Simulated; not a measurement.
All-electron atom: No XCVI in [He] 2s2 2p3.

Method: Dirac Kohn-Sham, PBEsol, spin-unpolarised, spherical densities, point nucleus; open shells fill j = l - 1/2 first; computed with a radial shooting solver on a logarithmic mesh with Libxc functionals.

Energy parts (hartree):
part                       energy
total                 -19757.3088
kinetic                29636.3193
electron-nucleus      -49973.2422
Hartree                  744.2626
exchange-correlation    -164.6485

Orbitals (lengths in bohr, moments of r in powers of bohr; r(90%) holds 90 % of the orbital's charge):
\begin{tabular}{lrrrrrr}
orbital & occ. & eigenvalue (hartree) & r(90%) & <r^2> & <1/r> & small-component weight \\ \hline
1s1/2 & 2 & -5971.365 & 0.0217 & 0.0001908 & 151.6 & 1.64e-01 \\
2s1/2 & 2 & -1488.536 & 0.0744 & 0.002649 & 40.25 & 4.11e-02 \\
2p1/2 & 2 & -1464.989 & 0.0635 & 0.001762 & 39.92 & 4.09e-02 \\
2p3/2 & 1 & -1212.106 & 0.0779 & 0.002810 & 26.44 & 3.35e-02 \\
3s1/2 & 0 & -617.4814 & 0.168 & 0.01499 & 15.85 & 1.68e-02 \\
3p1/2 & 0 & -610.0086 & 0.159 & 0.01295 & 15.73 & 1.67e-02 \\
3p3/2 & 0 & -536.7938 & 0.181 & 0.01709 & 11.84 & 1.46e-02 \\
\end{tabular}

The highest occupied level is 2p3/2 at -32983 eV. The density falls to 0.001 e/bohr^3 at r = 0.22 bohr.

Time and hardware: the calculation behind this took 0.04 s on one thread (processor not recorded).
